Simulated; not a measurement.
A set of 12 reactions (ligand exchange), with CCSD(T)/CBS values in kJ/mol:

```tsv
reaction	ΔE
`C=C[SiH2]CN` + NH₃ → `NC[SiH2]N` + `C=C`	-51.9
`[SiH3][SiH]1BC1` + `N=C1C[SiH2]1` → `[SiH3]/N=C1\C[SiH2]1` + `B1C[SiH2]1`	-21.9
`N[SiH]([SiH3])[SeH]` + `[OH][Al]([SH])[Cl]` → `[SiH3][O][Al]([SH])[Cl]` + `N[SiH2][SeH]`	-111.7
`CC[CH2][SbH2]` + `N[SiH3]` → `[SiH3][NH][SbH2]` + `CCC`	-14.7
`B[SiH](C)B[SiH3]` + `NCS` → `BSCN` + `C[SiH2]B[SiH3]`	-123.6
`CO[SiH2][SiH2]Cl` + `O[SiH](O)O` → `CO[SiH2]O[SiH](O)O` + `[SiH3]Cl`	-140.5
`FC(F)(F)[O][GeH3]` + `NB(O)F` → `NB(F)[O][GeH3]` + `OC(F)(F)F`	-2.5
`S[SiH2][SnH3]` + `O[SiH](F)F` → `F[SiH](F)O[SiH2]S` + `[SnH4]`	-82.7
`[F][AlH][F]` + `CNC` → `C[N](C)[AlH][F]` + H–F	91.3
`BOCO` + `CB(N)N` → `BNB(C)N` + `OCO`	5.9
`[AlH2][N]1[CH2][AlH]1` + `BN` → `B[NH][AlH2]` + `[CH2]1[NH][AlH]1`	26.3
`CBN([SiH3])[SiH3]` + `N[SiH2]O[SiH3]` → `[SiH3]N[SiH2]O[SiH3]` + `CBN[SiH3]`	-17.4
```

Gas-phase electronic energies from the program, PBE0-D4/def2-TZVP geometries. CCSD(T)/CBS is the MP2 limit (def2-TZVPP, def2-QZVPP) plus CCSD(T) − MP2 in def2-TZVPP, frozen cores. This one scheme is used for every species. Functionals use def2-TZVPP. B3LYP here is the variant with VWN-RPA as its local correlation; programs differ in this. Elements past krypton have def2 core potentials. For Ge, Sb, Se, Sn outer-core shells are correlated without core-valence functions, which leaves a few kJ/mol of doubt a bond. Scalar relativity is left out up to krypton. One conformer a species, not always the lowest.

Q: Give the mean, mean absolute and largest difference (level minus CCSD(T)/CBS, kJ/mol) for: PBE-D4, r2SCAN-D4, PBE0-D4, B3LYP-D4, ωB97X-V, ωB97M-V, B2PLYP, PBE0, CCSD/def2-TZVPP, CCSD(T)/def2-TZVPP, HF/def2-QZVPP, SCS-MP2/def2-QZVPP, HF/CBS(def2), CCSD/CBS(def2). (Estimate.)

A: Computed: 
| level | mean | mean absolute | largest |
| --- | --- | --- | --- |
| PBE-D4 | 7.9 | 9.0 | 27.5 |
| r2SCAN-D4 | 1.3 | 2.5 | 6.1 |
| PBE0-D4 | 4.7 | 5.7 | 18.0 |
| B3LYP-D4 | -0.8 | 2.6 | -6.4 |
| ωB97X-V | -0.2 | 2.6 | -6.1 |
| ωB97M-V | -1.8 | 2.6 | -6.9 |
| B2PLYP | -1.9 | 4.1 | -8.2 |
| PBE0 | 4.9 | 5.2 | 19.5 |
| CCSD/def2-TZVPP | -1.9 | 2.6 | -10.4 |
| CCSD(T)/def2-TZVPP | -0.9 | 1.4 | -6.9 |
| HF/def2-QZVPP | -9.5 | 14.7 | -36.1 |
| SCS-MP2/def2-QZVPP | -3.9 | 5.1 | -13.2 |
| HF/CBS(def2) | -9.6 | 14.8 | -36.5 |
| CCSD/CBS(def2) | -1.0 | 1.9 | -4.4 |

The largest T1 diagnostic in the set is 0.015, for `B[SiH](C)B[SiH3]` (customary mark 0.02).

CCSD(T)/CBS is a level of theory with its own doubt, and the functionals carry their triple-zeta basis error, so these figures describe this set and don't rank the functionals.

Wall times of runs on species here (2 to 15 atoms): PBE-D4/def2-TZVPP single point (48 runs), 0.2 to 13 s each on 2 to 4 threads, plus one NVIDIA H100 GPU for 3 of the runs; B97M-V/def2-TZVPP single point (38 runs), 0.45 to 15 s each on 2 to 4 threads, plus one NVIDIA H100 GPU for one of the runs; CCSD(T)/def2-QZVPP single point (9 runs), 0.75 to 49 s each on 2 to 4 threads, plus one NVIDIA H100 GPU for 4 of the runs; PBE0-D4/def2-TZVP vibrational analysis (38 runs), 1.2 s to 6.5 min each on 2 to 4 threads, plus one NVIDIA H100 GPU for one of the runs. They ran on various AMD EPYC, Arm Neoverse and Intel Xeon processors (where recorded). Some hosts and some GPUs were shared, and the program was a development build.
